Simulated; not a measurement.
Start from `CS[Si]O[SiH3]` and change one atom or group to get `O[Si]O[SiH3]`.

PBE0-D4/def2-TZVP geometries, multiplicity 1. Each molecule was computed in one conformer, which needn't be the lowest.

```json
{"property": "HOMO energy (B3LYP/def2-TZVPP) / eV", "`CS[Si]O[SiH3]`": "-6.51"}
{"property": "size of the dipole moment (PBE/def2-TZVPP) / D", "`CS[Si]O[SiH3]`": "1.92"}
{"property": "HOMO–LUMO gap (B3LYP/def2-TZVPP) / eV", "`CS[Si]O[SiH3]`": "4.73"}
{"property": "zero-point energy (PBE0-D4/def2-TZVP) / kJ/mol", "`CS[Si]O[SiH3]`": "182.1"}
{"property": "LUMO energy (PBE0/def2-TZVPP) / eV", "`CS[Si]O[SiH3]`": "-1.62"}
{"property": "HOMO–LUMO gap (PBE0/def2-TZVPP) / eV", "`CS[Si]O[SiH3]`": "5.08"}
```

Question: Give the same properties after the change, and the shifts. (Best estimate.)

Answer: Computed: 
```json
{"property": "HOMO energy (B3LYP/def2-TZVPP) / eV", "`O[Si]O[SiH3]`": "-7.03", "shift": "-0.52"}
{"property": "size of the dipole moment (PBE/def2-TZVPP) / D", "`O[Si]O[SiH3]`": "1.54", "shift": "-0.38"}
{"property": "HOMO–LUMO gap (B3LYP/def2-TZVPP) / eV", "`O[Si]O[SiH3]`": "5.57", "shift": "0.84"}
{"property": "zero-point energy (PBE0-D4/def2-TZVP) / kJ/mol", "`O[Si]O[SiH3]`": "115.3", "shift": "-66.8"}
{"property": "LUMO energy (PBE0/def2-TZVPP) / eV", "`O[Si]O[SiH3]`": "-1.26", "shift": "0.36"}
{"property": "HOMO–LUMO gap (PBE0/def2-TZVPP) / eV", "`O[Si]O[SiH3]`": "5.94", "shift": "0.86"}
```

With PBE0 the HOMO falls by 0.50 eV and the LUMO rises by 0.36 eV, so the gap widens by about 0.86 eV. PBE moves the HOMO by -0.44 eV and ωB97M-V by -0.60 eV. The zero-point energy changes by -66.8 kJ/mol with -9 modes. Dipoles are sizes alone; their direction can turn.

B3LYP here is the variant with VWN-RPA as its local correlation; programs differ in this.

Positive LUMOs are unbound, so they and the gaps depend on the basis.

Wall times of runs on species here (8 to 11 atoms): PBE0-D4/def2-TZVPP single point (2 runs), 2.9 to 3.2 s each; B97M-V/def2-TZVPP single point (2 runs), 6 to 7 s each; wB97M-V/def2-TZVPP single point (2 runs), 8.5 to 11 s each; PBE0-D4/def2-TZVP relaxation (2 runs), 46 to 56 s each; PBE0-D4/def2-TZVP vibrational analysis (2 runs), 83 s to 2.1 min each. They ran on 2 to 4 threads of AMD EPYC 7R13 or Intel Xeon Platinum 8488C. The hosts were shared, so the times are rough. The program was a development build.
